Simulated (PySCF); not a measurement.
Intended: silanone (H2OSi), singlet, geometry from GFN2-xTB, PySCF with CCSD/pcseg-1.

PySCF was given this input:
```python
from pyscf import gto, scf, cc

mol = gto.Mole()
mol.atom = '''
    Si    0.06685327   -0.42675674    0.00274181
    O    -0.16591088    1.05908930   -0.00680439
    H    -0.98465592   -1.43401683   -0.00031696
    H     1.37599714   -1.06410322    0.01636676
'''
mol.basis = 'pcseg-1'
mol.verbose = 4
mol.charge = 1
mol.build()

mf = scf.RHF(mol)
mf.kernel()

mycc = cc.CCSD(mf)
mycc.kernel()
print('E(CCSD) = %.10f' % mycc.e_tot)
```

It wrote (shortened):

```
Traceback (most recent call last):
  File "input.py", line 13, in <module>
  File "site-packages/pyscf/gto/mole.py", line 2604, in build
  File "site-packages/pyscf/gto/mole.py", line 2392, in nelec
RuntimeError: Electron number 23 and spin 0 are not consistent
Note mol.spin = 2S = Nalpha - Nbeta, not 2S+1
```

### Question
What went wrong, and how is it mended?

### Answer
The charge was typed as 1. The program stops before any SCF cycle: `RuntimeError: Electron number 23 and spin 0 are not consistent`. Mend: charge=0.
```diff
 mol.basis = 'pcseg-1'
-mol.charge = 1
 mol.build()
```
The mended run converges to -365.19325 Eh.
